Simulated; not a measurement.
The same molecule with X = F, Br, I. PBE0-D4/def2-TZVP geometries, multiplicity 1. Each molecule was computed in one conformer, which needn't be the lowest.

Elements past krypton have def2 core potentials. Scalar relativity is left out up to krypton.

```
 X     molecule  mean X–C bond length / Å  HOMO energy (PBE/def2-TZVPP) / eV  LUMO energy (PBE/def2-TZVPP) / eV  HOMO–LUMO gap (B3LYP/def2-TZVPP) / eV
 F   `C=C(F)BC`                     1.354                              -6.75                              -2.93                                   5.52
Br  `C=C(Br)BC`                     1.909                              -6.41                              -2.99                                   5.05
```

Give the row for X = I, `C=C(I)BC`. (Best estimate.)

The calculation gave: 
| X | molecule | mean X–C bond length / Å | HOMO energy (PBE/def2-TZVPP) / eV | LUMO energy (PBE/def2-TZVPP) / eV | HOMO–LUMO gap (B3LYP/def2-TZVPP) / eV |
| --- | --- | --- | --- | --- | --- |
| I | `C=C(I)BC` | 2.108 | -6.06 | -3.01 | 4.62 |

From F to I the mean X–C bond length rises at each step, by 0.754 Å in all; the HOMO energy (PBE/def2-TZVPP) rises at each step, by 0.69 eV in all; the LUMO energy (PBE/def2-TZVPP) falls at each step, by 0.08 eV in all; the HOMO–LUMO gap (B3LYP/def2-TZVPP) falls at each step, by 0.90 eV in all. Bonds lengthen as the atom grows down the group.

B3LYP here is the variant with VWN-RPA as its local correlation; programs differ in this.

Spin–orbit coupling is left out; it splits and shifts lone-pair levels of the heavy atoms by tenths of an eV.

Positive LUMOs are unbound, so they and the gaps depend on the basis.

Wall times of runs on species here (11 atoms): PBE0-D4/def2-TZVPP single point (3 runs), 1.1 to 2.7 s each; PBE0-D4/def2-TZVP relaxation (3 runs), 9 to 70 s each; PBE0-D4/def2-TZVP vibrational analysis (2 runs), 59 s to 2.3 min each. They ran on 4 threads of various AMD EPYC and Intel Xeon processors. The hosts were shared, and the program was a development build.
